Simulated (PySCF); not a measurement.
## From computed data to an observable: entropy of an ideal gas

Al(H)3(PH3) (AlH₆P), SMILES P.[AlH3] (of its parts, which are bonded in the computed structure), neutral, multiplicity 1.

The structure is a stationary point at PBE-D3(BJ)/def2-TZVP.

PBE-D3(BJ)/def2-TZVP run with PySCF gives the harmonic wavenumbers 142, 192, 192, 255, 496, 496, 665, 728, 728, 963, 1080, 1080, 1824, 1824, 1827, 2383, 2402, 2402 cm⁻¹ and the rotational temperatures 1.9666, 0.2110, 0.2110 K. The molar mass is 64.00 g/mol, the symmetry number 3, the spin multiplicity 1.

Problem. Work out the entropy at 298.15 K and 1 atm in the rigid-rotor, harmonic-oscillator model.

Solution. 
Translation (Sackur–Tetrode at 1 atm): S = R[1.5 ln M + 2.5 ln T − 1.16487] = 160.6 J/(mol K).
Rotation: q = (√π/σ) T^1.5/√(θA θB θC) = 10300, S = R[ln q + 3/2] = 89.3 J/(mol K).
Vibration: with u = 1.4388 ν/T, each mode gives R[u/(e^u − 1) − ln(1 − e^−u)]:
```
ν (cm⁻¹)  modes     u  S (J/(mol K))
--------  -----  ----  -------------
142           1  0.69          11.62
192           2  0.93          18.48
255           1  1.23           7.10
496           2  2.39           5.59
665           1  3.21           1.47
728           2  3.51           2.30
963           1  4.65           0.45
1080          2  5.21           0.57
1824          2  8.80           0.02
1827          1  8.82           0.01
```
The stiffer modes add less than 0.005 each. Sum 47.6 J/(mol K).
Spin: R ln 1 = 0.0 J/(mol K).
Total 297.5 J/(mol K); the program's own thermochemistry gives 297.5. Translation makes up 54 % and vibration 16 %. Anharmonicity, hindered rotation and orbital degeneracy are left out.
